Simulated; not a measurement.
Reaction (redistribution): `C[B]([GeH3])[AlH][F]` + `[GeH3][GeH2][GeH2][GeH2][GeH3]` → `C[BH][AlH][F]` + `[GeH3][GeH2][GeH2][GeH2][GeH2][GeH3]`

Gas-phase electronic energies from the program, PBE0-D4/def2-TZVP geometries. CCSD(T)/CBS adds triple-zeta CCSD(T) − MP2 to the extrapolated MP2 energy (def2 sets, frozen cores). DFT in def2-TZVPP. HSE06 is defined as in plane-wave codes. For Ge outer-core shells are correlated without core-valence functions, which leaves a few kJ/mol of doubt a bond. Scalar relativity is left out up to krypton. One conformer a species, not always the lowest.

`C[B]([GeH3])[AlH][F]`:

Z-matrix (Å, degrees):
```
C
B 1 1.556
H 1 1.092 2 116.9
H 1 1.093 2 116.0 3 132.2
H 1 1.107 2 101.5 3 -114.3
Ge 2 2.075 1 117.6 3 -156.6
Al 2 2.126 1 125.3 3 26.8
H 6 1.543 2 113.4 1 -139.9
H 6 1.543 2 113.9 1 -15.9
H 6 1.545 2 107.4 1 103.0
F 7 1.658 2 117.4 1 -97.5
H 7 1.588 2 127.2 1 85.5
```

`[GeH3][GeH2][GeH2][GeH2][GeH3]`:

Cartesian coordinates in Å:
```
Ge -0.887 0.382 2.514
Ge -1.321 1.503 0.411
Ge 0.730 1.607 -0.881
Ge 1.729 -0.604 -0.902
Ge 0.043 -2.239 -1.497
H 0.164 1.168 3.316
H -2.164 0.256 3.360
H -0.334 -1.027 2.243
H -1.883 2.914 0.666
H -2.374 0.708 -0.385
H 0.435 2.058 -2.324
H 1.694 2.627 -0.246
H 2.274 -0.920 0.503
H 2.905 -0.668 -1.894
H 0.614 -3.666 -1.487
H -1.122 -2.166 -0.496
H -0.505 -1.935 -2.901
```

`C[BH][AlH][F]`:

```xyz
9

C     0.538    1.143   -0.719
B     0.487    0.092    0.426
Al   -1.052   -1.351    0.729
F    -0.959   -2.769   -0.130
H     1.153    0.620   -1.476
H    -0.400    1.395   -1.214
H     1.093    2.054   -0.481
H     1.443    0.064    1.158
H    -2.302   -1.248    1.706
```

`[GeH3][GeH2][GeH2][GeH2][GeH2][GeH3]`:

Cartesian coordinates in Å:
```
Ge 1.001 1.446 2.139
Ge 0.277 2.489 0.074
Ge 0.630 1.071 -1.865
Ge -1.223 -0.475 -2.115
Ge -1.623 -1.573 0.009
Ge 0.430 -2.608 0.773
H 0.922 2.455 3.298
H 0.114 0.240 2.485
H 2.454 0.963 2.002
H -1.220 2.842 0.175
H 1.054 3.809 -0.103
H 1.940 0.281 -1.684
H 0.773 1.941 -3.128
H -0.900 -1.528 -3.192
H -2.474 0.303 -2.563
H -2.090 -0.518 1.030
H -2.732 -2.634 -0.118
H 1.597 -1.615 0.638
H 0.329 -3.052 2.241
H 0.741 -3.837 -0.099
```

Problem. Is it downhill or uphill in electronic energy at CCSD(T)/CBS, and by how much? (Estimate.)

Solution. The program gave: Downhill: ΔE = -0.41 eV.

Problem. What do these levels give: PBE-D4, BLYP-D4, B2PLYP, revPBE, BLYP, PBE0, r2SCANh, HSE06, BHLYP, HF/def2-SVP, HF/CBS(def2), MP2/CBS(def2)? (Best estimate.)

Solution. The program gave: PBE-D4 -0.38, BLYP-D4 -0.42, B2PLYP -0.40, revPBE -0.31, BLYP -0.34, PBE0 -0.36, r2SCANh -0.37, HSE06 -0.36, BHLYP -0.40, HF/def2-SVP -0.36, HF/CBS(def2) -0.39, MP2/CBS(def2) -0.45 eV.

Largest T1 diagnostic among the species: 0.013.

From BLYP to BHLYP (50 % exact exchange), in def2-TZVPP and without D4, ΔE moves by −0.06 eV. The D4 term adds −0.07 eV with B3LYP and −0.04 eV with PBE0; it sums over pairs of atoms, weighted by their polarisabilities, and B3LYP, whose exchange is more repulsive, gets the larger term.

B3LYP here is the variant with VWN-RPA as its local correlation; programs differ in this.

Wall times of runs on species here (9 to 20 atoms): PBE0-D4/def2-TZVPP single point (4 runs), 2.2 to 6 s each on 2 to 11 threads, plus one NVIDIA H100 GPU for 2 of the runs; BLYP-D4/def2-TZVPP single point (4 runs), 1.9 to 3.3 s each on 2 to 11 threads, plus one NVIDIA H100 GPU for 2 of the runs; PBE-D4/def2-TZVPP single point (4 runs), 2.1 to 3.9 s each on 2 to 11 threads, plus one NVIDIA H100 GPU for 2 of the runs; PBE0-D4/def2-TZVP relaxation (4 runs), 28 to 54 s each on 2 to 11 threads, plus one NVIDIA H100 GPU for 2 of the runs; CCSD(T)/def2-TZVPP single point (4 runs), 38 s to 6.9 min each on 2 to 11 threads, plus one NVIDIA H100 GPU for 2 of the runs; PBE0-D4/def2-TZVP vibrational analysis (2 runs), 88 s to 4.2 min each on 2 to 4 threads. They ran on Arm Neoverse V1 or Arm Neoverse V2 (where recorded). Some hosts and some GPUs were shared, and the program was a development build.
